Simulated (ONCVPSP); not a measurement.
**Configuration tests for Be (ONCV)**

Be, optimised norm-conserving Vanderbilt (ONCV), made with ONCVPSP 4.0.1 (LDA (Perdew-Wang 92), scalar-relativistic). Core [He], reference 2s2. Waves: 2s: rc 1.40 bohr, ncon 4, nbas 8, qcut 4.8 1/bohr, 2 projectors, debl 0.9 Ha; p scattering state at 0.02 Ha: rc 1.25 bohr, ncon 4, nbas 8, qcut 5.4 1/bohr, 3 projectors, debl 2.9 Ha; d scattering state at 0.09 Ha: rc 1.05 bohr, ncon 3, nbas 8, qcut 10.8 1/bohr, 2 projectors, debl 3 Ha. Local part: polynomial inside 0.95 bohr (lpopt 5, dvloc0 6 Ha). Core correction: none.

Energies are relative to the spin-unpolarised reference configuration 2s2; without spin polarisation the order of configurations can differ from experiment. Not all tests gave a result: 1 of 4 tests not solved or not reliable.

| valence configuration | charge | ΔE all-electron (eV) | error AE − PS (meV) |
| --- | --- | --- | --- |
| 2s1 | +1 | 9.513 | +18 |
| 2s1.5 | +0.5 | 3.748 | +2.6 |
| 2s1 2p1 | 0 | 3.518 | +4.9 |

Levels in the configuration 2s1 2p1:

```
level  all-electron (eV)  pseudo (eV)
   2s             -6.136       -6.128
   2p             -2.600       -2.603
```

Timing: the ONCVPSP run behind this took 3.5 s on one thread (processor not recorded).
